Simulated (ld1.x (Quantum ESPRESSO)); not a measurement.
PBE PAW dataset for Ag, scalar-relativistic all-electron reference.

The input file (ld1.x (Quantum ESPRESSO) 7.5):

```
&input
   title='Ag', zed=47., rel=1, dft='PBE', iswitch=3,
   config='[Kr] 4d10 5s1 5p0',
   nld=3, rlderiv=4.65, eminld=-3.0, emaxld=5.0, deld=0.02
 /
 &inputp
   pseudotype=3, lpaw=.true., tm=.true., lloc=-1, rcloc=4.20,
   nlcc=.true., new_core_ps=.true.,
   which_augfun='PSQ', rmatch_augfun_nc=.true.,
   file_pseudopw='Ag.UPF', file_wfcaegen='ae.wfc', file_wfcncgen='nc.wfc', file_beta='beta', file_chi='chi', file_wfcusgen='us.wfc'
 /
6
5S  1  0   1.00   0.00  2.60  2.80  0.0
5S  1  0   0.00   0.25  2.60  2.80  0.0
5P  2  1   0.00   0.00  3.30  4.30  0.0
5P  2  1   0.00   0.50  3.30  4.30  0.0
4D  3  2  10.00   0.00  1.25  1.35  0.0
4D  3  2   0.00   0.10  1.25  1.35  0.0
 &test
   configts(1)='4d10 5s1 5p0'
 /
```

Command:

```bash
ld1.x < Ag.in > Ag.out
```

The program printed (shortened: banner, matrices, multipoles, cross overlaps and the repeated all-electron block are left out):

```
Program LD1 v.7.5
     --------------------------- All-electron run ----------------------------

     Ag
     scalar relativistic calculation

     atomic number is 47.00
     dft =PBE   lsd =0 sic =0 latt =0  beta=0.20 tr2=1.0E-14
     Exchange-correlation= PBE
                           (   1   4   3   4   0   0   0)
     mesh =1237 r(mesh) =  99.46963 a.u. xmin = -7.00 dx = 0.01250
     1 Ry =  13.60569312 eV, c = 137.03599908

     n l     nl                  e(Ry)          e(Ha)          e(eV)
     1 0     1S 1( 2.00)     -1861.7536      -930.8768    -25330.4483
     2 0     2S 1( 2.00)      -274.1154      -137.0577     -3729.5296
     2 1     2P 1( 6.00)      -245.8688      -122.9344     -3345.2153
     3 0     3S 1( 2.00)       -50.2523       -25.1262      -683.7174
     3 1     3P 1( 6.00)       -40.9750       -20.4875      -557.4932
     4 0     4S 1( 2.00)        -6.9861        -3.4931       -95.0511
     4 1     4P 1( 6.00)        -4.3046        -2.1523       -58.5668
     3 2     3D 1(10.00)       -26.3476       -13.1738      -358.4778
     4 2     4D 1(10.00)        -0.5471        -0.2735        -7.4433
     5 0     5S 1( 1.00)        -0.3237        -0.1619        -4.4046
     5 1     5P 1( 0.00)        -0.0541        -0.0271        -0.7367

     final scf error:  5.8E-15 reached in  29 iterations

     Etot =  -10632.075544 Ry,   -5316.037772 Ha, -144656.757108 eV

     Ekin =   11045.682223 Ry,    5522.841111 Ha,  150284.162659 eV
     Encl =  -25700.050737 Ry,  -12850.025369 Ha, -349667.003579 eV
     Eh   =    4320.465290 Ry,    2160.232645 Ha,   58782.924888 eV
     Exc  =    -298.172319 Ry,    -149.086160 Ha,   -4056.841075 eV

     normalization and overlap integrals

     s(1S/1S) =  1.000000  <r> =   0.0311  <r2> =    0.0013  r(max) =   0.0202
     s(2S/2S) =  1.000000  <r> =   0.1349  <r2> =    0.0215  r(max) =   0.1136
     s(2P/2P) =  1.000000  <r> =   0.1177  <r2> =    0.0169  r(max) =   0.0907
     s(3S/3S) =  1.000000  <r> =   0.3685  <r2> =    0.1553  r(max) =   0.3328
     s(3P/3P) =  1.000000  <r> =   0.3676  <r2> =    0.1569  r(max) =   0.3246
     s(4S/4S) =  1.000000  <r> =   0.9120  <r2> =    0.9431  r(max) =   0.8186
     s(4P/4P) =  1.000000  <r> =   1.0010  <r2> =    1.1499  r(max) =   0.8714
     s(3D/3D) =  1.000000  <r> =   0.3458  <r2> =    0.1425  r(max) =   0.2725
     s(4D/4D) =  1.000000  <r> =   1.4179  <r2> =    2.5077  r(max) =   1.0381
     s(5S/5S) =  1.000000  <r> =   3.1661  <r2> =   11.7172  r(max) =   2.4902
     s(5P/5P) =  1.000000  <r> =   5.3534  <r2> =   35.0967  r(max) =   3.8569

     ------------------------ End of All-electron run ------------------------

     --------------------- Generating PAW atomic setup --------------------

      Generating local potential from pseudized AE potential:
      Matching radius rcloc =   4.2000

      Local pseudo, rcloc= 4.157 Estimated cut-off energy=     3.70 Ry

      Computing core charge for nlcc:

       r > 0.79 : true rho core
      Core charge pseudized with two Bessel functions
      Integrated core pseudo-charge :  11.93
      Wfc-us  5S rcutus= 2.787  Estimated cut-off energy=     5.90 Ry
      Wfc-us  5S rcutus= 2.787  Estimated cut-off energy=     7.10 Ry
      Wfc-us  5P rcutus= 4.262  Estimated cut-off energy=     4.16 Ry
      Wfc-us  5P rcutus= 4.262  Estimated cut-off energy=     6.71 Ry
      Wfc-us  4D rcutus= 1.350  Estimated cut-off energy=    62.60 Ry
      Wfc-us  4D rcutus= 1.350  Estimated cut-off energy=    64.56 Ry

     Required augmentation: PSQ   radius:    4.300000

     Q pseudized with Bessel functions
     Expected ecutrho=     273.3753 due to l1=  2   l2=  2

     Estimated PAW energy = -355.158492 Ryd

     ------------------- End of pseudopotential generation -------------------

     Computing logarithmic derivative in   4.62336
     Computing logarithmic derivative in   4.62336
     Computing the partial wave expansion
     R is outside the sphere for l=    0 j= 0.00
     R is outside the sphere for l=    0 j= 0.00
     R is outside the sphere for l=    1 j= 0.00
     R is outside the sphere for l=    1 j= 0.00
     R is outside the sphere for l=    2 j= 0.00
     R is outside the sphere for l=    2 j= 0.00

     ---------------------- Testing the pseudopotential ----------------------

     Ag
     scalar relativistic calculation

     atomic number is 47.00   valence charge is 11.00
     dft = SLA  PW   PBX  PBC   lsd =0 sic =0 latt =0  beta=0.20 tr2=1.0E-14
     mesh =1237 r(mesh) =  99.46963 xmin = -7.00 dx = 0.01250

     n l     nl             e AE (Ry)        e PS (Ry)    De AE-PS (Ry)
     3 2     4D   1(10.00)       -0.54707       -0.54707       -0.00000
     1 0     5S   1( 1.00)       -0.32373       -0.32373        0.00000
     2 1     5P   1( 0.00)       -0.05415       -0.05415        0.00000

     eps = 9.9E-15  iter =  2

     Etot =  -10632.075544 Ry,   -5316.037772 Ha, -144656.757108 eV
     Etotps =  -355.158493 Ry,    -177.579246 Ha,   -4832.177465 eV

     Ekin =     156.634827 Ry,      78.317413 Ha,    2131.125384 eV
     Encl =    -285.896511 Ry,    -142.948255 Ha,   -3889.820188 eV
     Ehrt =      72.275511 Ry,      36.137755 Ha,     983.358417 eV
     Ecxc =    -298.172320 Ry,    -149.086160 Ha,   -4056.841077 eV
     (Ecc =     -22.549763 Ry,     -11.274882 Ha,    -306.805159 eV)

     ---------------------- End of pseudopotential test ----------------------
```

Generation and configuration tests took about 2.5 s on one core of a shared server CPU.
